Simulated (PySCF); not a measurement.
C₃H₈N₂Si.
SMILES with atom numbers: `[H]/[N:6]=[CH:5]\[SiH2:4]/[CH:3]=[N:2]/[CH3:1]` (hydrogens: H7, H8, H9 on C1; H10 on C3; H11, H12 on Si4; H13 on C5; H14 on N6)

Computed by this run: PBE0-D3(BJ)/def2-SVP geometry optimisation, gas phase in PySCF 2.14.0; density fitting, grid level 1; the optimiser is geomeTRIC in internal coordinates, started from a GFN2-xTB structure with every atom displaced at random (about 0.01 Å).

Step 0: E = -14079.5711 eV
```
atom  x, y, z in Å  |  force x, y, z in eV/Å
C1     -2.7213    0.2017    0.1342   -0.637   1.896  -0.328
N2     -1.4395   -0.0761   -0.3581    0.116  -1.208  -0.293
C3     -0.5617    0.8116   -0.4091    1.739   0.435  -0.382
Si4     1.2175    0.3650   -1.0206   -1.257   0.030   1.086
C5      2.2663    0.1128    0.5306    0.093   0.435  -0.468
N6      3.3064    0.7383    0.8867    0.388  -0.244   1.004
H7     -3.4501   -0.0208   -0.6532   -0.277  -0.135  -0.027
H8     -2.9300   -0.4206    0.9752   -0.356  -0.848   0.933
H9     -2.8727    1.2819    0.4534    0.107  -0.652  -0.199
H10    -0.7511    1.8441   -0.0560   -0.157   0.293   0.089
H11     1.7216    1.4889   -1.7743    0.522   0.718  -0.579
H12     1.1744   -0.8802   -1.7710   -0.029  -0.546  -0.467
H13     1.9300   -0.6503    1.2286   -0.275  -0.598   0.353
H14     3.5999    1.4698    0.2563    0.024   0.423  -0.721
```

Step 1: E = -14079.7428 eV
```
atom  x, y, z in Å  |  force x, y, z in eV/Å
C1     -2.7464    0.2208    0.1321    0.064  -0.265   0.185
N2     -1.4354   -0.1080   -0.3547    0.033   0.000  -0.035
C3     -0.5490    0.8006   -0.4099    0.016   0.029   0.013
Si4     1.2066    0.3758   -0.9854   -0.054   0.084  -0.128
C5      2.2926    0.1168    0.5529   -0.145  -0.143   0.101
N6      3.3367    0.7506    0.9044    0.133   0.144  -0.116
H7     -3.4940   -0.0262   -0.6378   -0.005   0.005  -0.032
H8     -2.9814   -0.4253    1.0031    0.055   0.139  -0.180
H9     -2.8589    1.2785    0.4280   -0.041   0.131   0.030
H10    -0.7814    1.8413   -0.0781    0.013  -0.011  -0.015
H11     1.8041    1.5136   -1.7675   -0.056  -0.066   0.078
H12     1.1636   -0.8619   -1.8175    0.004   0.006   0.031
H13     1.9471   -0.6788    1.2473    0.056   0.047  -0.023
H14     3.5857    1.4683    0.2056   -0.074  -0.098   0.089
```

Problem. Estimate the geometry and energy of step 2. (The exact step hangs on the optimiser's Hessian estimate; all steps are aligned on step 1, rigid shifts and turns removed.)

Solution. E = -14079.7439 eV, largest force 0.182 eV/Å
```
atom  x, y, z in Å  |  force x, y, z in eV/Å
C1     -2.7295    0.2146    0.1254   -0.019  -0.036   0.041
N2     -1.4137   -0.0898   -0.3598   -0.109   0.054   0.056
C3     -0.5420    0.8324   -0.4002    0.127  -0.033  -0.079
Si4     1.1994    0.3772   -0.9706   -0.056  -0.028  -0.014
C5      2.2788    0.0982    0.5709   -0.081   0.068  -0.148
N6      3.3277    0.7511    0.8725    0.062   0.002   0.111
H7     -3.4677   -0.0360   -0.6535   -0.010   0.010  -0.002
H8     -2.9574   -0.4404    0.9833    0.003   0.021  -0.017
H9     -2.8648    1.2718    0.4314   -0.003  -0.015  -0.011
H10    -0.7730    1.8720   -0.0658   -0.047  -0.040   0.004
H11     1.8123    1.5051   -1.7435    0.041  -0.005   0.037
H12     1.1397   -0.8598   -1.8005   -0.016   0.007  -0.003
H13     1.9497   -0.6895    1.2791    0.090   0.030   0.003
H14     3.5302    1.4593    0.1540    0.019  -0.035   0.022
```

The energy changes by -0.0011 eV. The first-order estimate −F·Δx gives -0.0150 eV and the mean of the old and new forces, exact on a quadratic surface, -0.0017 eV. The step makes an angle of 79° with the force vector and moves no atom by more than 0.076 Å.

The cost below is that of the whole optimisation. Time: 26 s; peak memory 0.53 GiB. Hardware: one thread, Arm Neoverse V2 (aarch64), no GPU, shared host.
